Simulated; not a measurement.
Program: an electronic-structure code. Geometries: PBE0-D4/def2-TZVP. ΔE: electronic, gas phase. CCSD(T)/CBS adds triple-zeta CCSD(T) − MP2 to the extrapolated MP2 energy (def2 sets, frozen cores). DFT in def2-TZVPP. B3LYP here is the variant with VWN-RPA as its local correlation; programs differ in this. Each species was taken in one conformer, which may not be the lowest. Close contacts that the SMILES don't draw, and that count in the energies: O···B 1.81 Å in `BC(O)(F)Cl`.

Reaction (formal exchange of groups at a B–C bond): `B/C=C(\F)[SiH3]` + `OC(F)Cl` → `BC(O)(F)Cl` + `C=C(F)[SiH3]`

`B/C=C(\F)[SiH3]`:

Cartesian coordinates in Å:
```
B 0.537 -1.268 1.884
C -0.152 -0.315 0.899
C 0.287 -0.046 -0.339
F 1.404 -0.626 -0.803
Si -0.507 1.114 -1.602
H 0.065 -1.441 2.969
H 1.539 -1.840 1.579
H -1.064 0.210 1.169
H -0.850 0.338 -2.819
H -1.723 1.693 -0.984
H 0.465 2.179 -1.954
```

`OC(F)Cl`:

```xyz
6

O     0.434    0.503   -0.908
C     0.120    0.038    0.316
F     0.554   -1.235    0.490
Cl   -1.649    0.027    0.611
H    -0.035   -0.012   -1.576
H     0.576    0.679    1.068
```

`BC(O)(F)Cl`:

```xyz
8

B    -0.137    0.518    0.851
C    -0.315    0.009   -0.597
O     0.533   -0.972    0.071
F     0.375    0.552   -1.617
Cl   -1.749   -0.763   -1.215
H     0.757    1.284    1.039
H    -0.907    0.180    1.688
H     1.442   -0.808   -0.219
```

`C=C(F)[SiH3]`:

Cartesian coordinates in Å:
```
C 1.091 0.467 1.037
C 0.302 0.606 -0.016
F 0.335 1.765 -0.714
Si -0.907 -0.663 -0.688
H 1.761 1.258 1.353
H 1.073 -0.456 1.602
H -0.824 -1.864 0.179
H -2.283 -0.105 -0.668
H -0.547 -1.009 -2.086
```

| level | ΔE (kcal/mol) |
| --- | --- |
| PBE-D4 | 12.4 |
| ωB97X-V | 13.2 |
| r2SCAN | 13.5 |
| B3LYP | 15.3 |
| HF/def2-TZVPP | 21.3 |
| MP2/def2-TZVPP | 13.5 |
| MP2/def2-QZVPP | 13.5 |
| MP2/CBS(def2) | 13.5 |

Task: What does CCSD(T)/CBS give? (Best estimate.)

Result: The calculation gave: +13.3 kcal/mol. The listed levels differ from it by -0.9, -0.1, 0.2, 2.0, 8.0, 0.2, 0.2, 0.2 kcal/mol.

Largest T1 diagnostic among the species: 0.013.

In def2-TZVPP, CCSD(T) changes the Hartree–Fock value by −8.0 kcal/mol (the triples alone add −0.9 kcal/mol) and MP2 changes it by −7.8 kcal/mol. From PBE to PBE0 (25 % exact exchange), in def2-TZVPP and without D4, ΔE moves by +1.4 kcal/mol.

CCSD(T)/CBS has its own doubt, a few kJ/mol and more with outer-core shells, so smaller differences from it don't rank the levels.

Wall-clock times of runs on species here (6 to 11 atoms): PBE-D4/def2-TZVPP single point (4 runs), 1.5 to 3.3 s each on 2 to 4 threads; PBE0-D4/def2-TZVPP single point (4 runs), 1.7 to 3.8 s each on 2 to 4 threads; wB97X-V/def2-TZVPP single point (4 runs), 4.7 to 11 s each on 2 to 4 threads; MP2/def2-QZVPP single point (4 runs), 8.5 to 35 s each on 2 to 4 threads; CCSD(T)/def2-TZVPP single point (4 runs), 29 s to 2.3 min each on 2 to 4 threads; PBE0-D4/def2-TZVP vibrational analysis (3 runs), 47 s to 2.6 min each on 2 threads. They ran on various Arm Neoverse and Intel Xeon processors. The hosts were shared with other jobs. The program was a development build.
